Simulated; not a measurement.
C$_{4}$H$_{6}$F$_{2}$Si, SMILES `C=C[Si](F)(F)C=C`. Charge 0, multiplicity 1.

Cartesian coordinates in Å:
```
C 2.199 -1.165 0.886
C 0.876 -1.062 0.776
Si 0.030 0.537 0.434
F 1.140 1.679 0.450
F -0.998 0.865 1.605
C -0.902 0.596 -1.152
C -2.221 0.770 -1.205
H 2.846 -0.298 0.796
H 2.691 -2.115 1.072
H 0.274 -1.964 0.872
H -0.358 0.462 -2.086
H -2.812 0.906 -0.304
H -2.764 0.788 -2.145
```

(1) List the harmonic frequencies (cm⁻¹, unscaled) at PBE0-D4/def2-TZVP. (Estimate.)

(2) Is this a minimum?

(3) Give the ideal-gas thermochemistry at 298.15 K and 1 bar (rigid rotor, harmonic oscillator; point group C2, symmetry number 2).

(4) Rotational constants (cm⁻¹)?

Results:

(1) Computed: 67, 76, 166, 167, 177, 285, 314, 321, 460, 519, 561, 651, 772, 887, 934, 1017, 1021, 1022, 1027, 1047, 1049, 1295, 1298, 1445, 1447, 1672, 1674, 3136, 3136, 3149, 3150, 3223, 3223.

(2) Yes, all 33 modes are real.

(3) Zero-point energy 241.6 kJ/mol; H(298) − E = 266.9 kJ/mol; entropy 377.4 J/(mol·K), of which translation 168.6, rotation 112.3, vibration 96.5; G(298) − E = 154.4 kJ/mol. Modes under 100 cm⁻¹ are hindered rotations or soft bends, so the harmonic entropy is rough.

(4) 0.11, 0.0502, 0.0473.

Wall-clock times of runs on this molecule (13 atoms): PBE0-D4/def2-TZVP relaxation, 46 s; PBE0-D4/def2-TZVP vibrational analysis, 5.3 min. They ran on 4 threads of Arm Neoverse V2. The hosts were shared, and the program was a development build.
